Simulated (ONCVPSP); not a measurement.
# PBE ONCV dataset for Ga (Z = 31), scalar-relativistic all-electron reference.

```
Element                 : Ga (Z = 31)
Generator               : ONCVPSP 4.0.1
Type                    : optimised norm-conserving Vanderbilt (ONCV)
Functional              : PBE
Relativity              : scalar-relativistic
Frozen core             : [Ar] 3d10
Valence charge          : 3
Reference configuration : 4s2 4p0.75 (charge +0.25)
Partial waves           : 4s: rc 1.35 bohr, ncon 4, nbas 8, qcut 6 1/bohr, 2 projectors, debl 2.1 Ha; 4p: rc 2.45 bohr, ncon 5, nbas 9, qcut 3.4 1/bohr, 2 projectors, debl 1.2 Ha; d scattering state at 0.13 Ha: rc 2.40 bohr, ncon 4, nbas 7, qcut 4.4 1/bohr, 2 projectors, debl 1.9 Ha
Local potential         : polynomial inside 1.35 bohr (lpopt 3, dvloc0 2 Ha)
Core correction         : Teter function, fcfact 4.75, rcfact 1.1
```

All-electron outer shells of the reference configuration (PBE, scalar-relativistic, ld1.x):

```csv
shell,level (eV),outermost node (bohr),outermost maximum (bohr)
3p,-100.69,0.24,0.56
3d,-20.99,–,0.53
4s,-10.62,0.81,1.87
4p,-4.04,0.87,2.47
```

**Question.** Does the generator finish with these settings?

**Answer.** No. ONCVPSP 4.0.1 stopped with "optimize: ERROR ps0norm > uunorm, code will stop": the continuity conditions at rc already need more norm inside rc than the all-electron wave has, so norm conservation cannot be met. It happened in the s channel.

Time and hardware: the ONCVPSP run behind this lasted 0.26 s of wall time on one thread (processor not recorded).
